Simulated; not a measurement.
All-electron atom: Tm63+ in [He] 2s2 2p2 (the NIST ground configuration). Method: scalar-relativistic Kohn-Sham, SCAN, spin-polarised, spherical densities, finite nucleus; open shells are filled with parallel spins first (spin-orbit coupling, left out, can overturn this in heavy ions); meta-GGA in the generalised Kohn-Sham scheme; Fermi nuclear charge, rms radius 5.2256 fm; computed with a radial shooting solver on a logarithmic mesh with Libxc functionals.

Normalised radial functions P(r) = r R(r), r in bohr:

```
   r/bohr * 1s up, o 1s down, + 2s down (the largest magnitude, 6.29, reaches the edge; | marks zero, & curves that meet)
 0.001384                             |  +     &
 0.001905                             |   +      &
 0.002624                             |    +        &
 0.003613                             |     +          &
 0.005016                             |      +             &
 0.006908                             |       +               &
 0.009513                             |       +                 &
   0.0131                             |       +                  &
  0.01804                             |    +                   &
  0.02484                             +                    &
  0.03421                       +     |              &
  0.04712                 +           |       &
  0.06489             +               |  &
  0.08936               +             |&
    0.124                    +        &
   0.1708                         +   &
   0.2352                            +&
    0.324                             &
   0.4461                             &
   0.6144                             &
```

1s up: eigenvalue -66063 eV, 0 radial nodes, <r> = 0.0200 bohr, 90 % of the charge inside 0.0362 bohr. 1s down: eigenvalue -66011 eV, 0 radial nodes, <r> = 0.0199 bohr, 90 % of the charge inside 0.0362 bohr. 2s down: eigenvalue -15801.0 eV, 1 radial node at r = 0.0255 bohr, <r> = 0.0820 bohr, 90 % of the charge inside 0.126 bohr.

The run behind this took 0.12 s (wall time) on one thread of Arm Neoverse N1. The host was shared, so the time is rough.
